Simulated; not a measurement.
Consider the formal exchange of groups at the Si–H bond: `[SiH3]C=S` + `FC1([SeH])C=N1` → `S=C[SiH2][SeH]` + `FC1C=N1`.

Program: an electronic-structure code. Geometries: PBE0-D4/def2-TZVP. ΔE: electronic, gas phase. CBS: MP2 limit from def2 TZ/QZ plus the TZ coupled-cluster correction, frozen cores. Functionals use def2-TZVPP. B3LYP here is the variant with VWN-RPA as its local correlation; programs differ in this. For Se outer-core shells are correlated without core-valence functions, which leaves a few kJ/mol of doubt a bond. Scalar relativity is left out up to krypton. Each species was taken in one conformer, which may not be the lowest.

```csv
level,ΔE (kJ/mol),difference from CCSD(T)/CBS
PBE-D4,-112.1,5.3
r2SCAN-D4,-115.4,2.0
PBE0-D4,-118.2,-0.8
B3LYP-D4,-112.9,4.5
ωB97M-V,-113.3,4.1
PBE0,-117.7,-0.3
B3LYP,-112.6,4.8
MP2/def2-TZVPP,-115.1,2.3
CCSD/def2-TZVPP,-114.2,3.2
HF/CBS(def2),-122.3,-4.9
CCSD(T)/CBS,-117.4,0
```

Largest T1 diagnostic among the species: 0.015.

In def2-TZVPP, CCSD(T) changes the Hartree–Fock value by +10.3 kJ/mol (the triples alone add +2.0 kJ/mol) and MP2 changes it by +7.3 kJ/mol. From PBE to PBE0 (25 % exact exchange), in def2-TZVPP and without D4, ΔE moves by −5.8 kJ/mol.

CCSD(T)/CBS has its own doubt, a few kJ/mol and more with outer-core shells, so smaller differences from it don't rank the levels.

Wall times of runs on species here (6 to 8 atoms): PBE-D4/def2-TZVPP single point (4 runs), 1.4 to 2.6 s each; r2SCAN-D4/def2-TZVPP single point (4 runs), 3 to 4.9 s each; wB97M-V/def2-TZVPP single point (4 runs), 6 to 13 s each; PBE0-D4/def2-TZVP vibrational analysis (3 runs), 44 to 86 s each. They ran on 2 to 4 threads of Arm Neoverse V1 (where recorded). Some hosts were shared with other jobs. The program was a development build.
